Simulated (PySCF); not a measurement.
Someone meant to run HF/def2-SVP in PySCF on C₂H₄I, charge +1, singlet, at a GFN2-xTB geometry (a state made from the parent by changing its charge) (core potentials on I).

Input for PySCF:
```python
from pyscf import gto, scf

mol = gto.M(
    atom='''
C 
C  1 1.423888
I  2 2.024972 1 125.638221
H  1 1.103935 2 109.328333 3 125.627141
H  1 1.103935 4 100.172642 2 -114.789716
H  1 1.088595 5 110.716488 4 116.878474
H  2 1.089109 1 119.145717 6 -179.999999
''',
    basis='def2-svp',
    ecp={'I': 'def2-svp'},
    charge=1,
    verbose=4,
    spin=1,
)

mf = scf.RHF(mol)
mf.kernel()
```

What the program printed (banner, timings and long lists left out):

```
Traceback (most recent call last):
  File "input.py", line 3, in <module>
  File "site-packages/pyscf/gto/mole.py", line 119, in M
  File "site-packages/pyscf/gto/mole.py", line 2604, in build
  File "site-packages/pyscf/gto/mole.py", line 2392, in nelec
RuntimeError: Electron number 40 and spin 1 are not consistent
Note mol.spin = 2S = Nalpha - Nbeta, not 2S+1
```

Question: What went wrong, and how is it mended?

Answer: spin was given the multiplicity 2S+1, but PySCF reads 2S. The program stops before any SCF cycle: `RuntimeError: Electron number 40 and spin 1 are not consistent`. Mend: spin=0.
```diff
     charge=1,
-    spin=1,
 )
```
The mended run converges to -374.32918 Eh.
